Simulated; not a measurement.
CaCl₂, charge -2, singlet, at a GFN2-xTB geometry of the parent state (such geometries of metal compounds can be far from the true shape) (a state made from the parent by changing its charge) (a gas-phase anion, which may not be bound at this level).

Here is a job for the program.
Input:
```yaml
crystal:
  periodic: [false, false, false]
  atoms:
    - {symbol: Ca, position_ang: [0.21041032, -0.79122363, 0.00034680]}
    - {symbol: Cl, position_ang: [1.53102219, 0.90477583, -1.61871510]}
    - {symbol: Cl, position_ang: [-1.77856375, 0.02607551, 1.61830710]}
basis:
  gaussian:
    orbitals: STO-3G
hamiltonian:
  xc: {name: SVWN5}
total_charge: -2
```

Problem. Predict the total energy from SVWN5/STO-3G.

Solution. -1575.9611 Eh

Problem. Give the number of basis functions at the level SVWN5/STO-3G.

Solution. 31

A gas-phase anion may not be bound at this level; its values then depend on the basis.
